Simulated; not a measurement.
System: C$_{2}$H$_{2}$BrF, charge 0, singlet. C2H2BrF ((Z)-1-bromo-2-fluoroethene, SMILES F/C=C\Br).
B3LYP-D3(BJ)/def2-TZVP minimum from the program:
```
C
C 1 1.3202
F 2 1.3367 1 123.42
H 1 1.0778 2 120.85 3 -180.00
H 2 1.0822 1 123.40 4 0.00
Br 1 1.8843 4 115.40 2 -180.00
```

Hartree-Fock and CCSD(T) correlation energies in hartree. UHF or UKS for unpaired electrons; spin-orbit terms are left out. Cores are frozen in correlated methods (noble-gas shells, and filled d and f shells in the p block). No relativity. Spin-orbit terms, left out, reach several kcal/mol for Br and I, and more for heavier atoms.

```
basis    X        E(HF)  E(corr, CCSD(T))
-------  -  -----------  ----------------
cc-pVTZ  3  -2748.82820          -0.78513
cc-pVQZ  4  -2748.84454          -0.84480
cc-pV5Z  5  -2748.84836          withheld
```

**Question.** Fit E(corr) = E∞ + A/X³ to X = 3 and 4, predict X = 5, and compare with the run.

**Answer.** A = (-0.78513 - (-0.84480))/(1/27 - 1/64) = 2.7868; E∞ = -0.84480 - A/64 = -0.88834; at X = 5, E∞ + A/125 = -0.86605. The run gave -0.86574, 0.31 mEh above the prediction. The same form on X = 4 and 5 gives E∞ = -0.88771, 0.63 mEh above the first estimate.
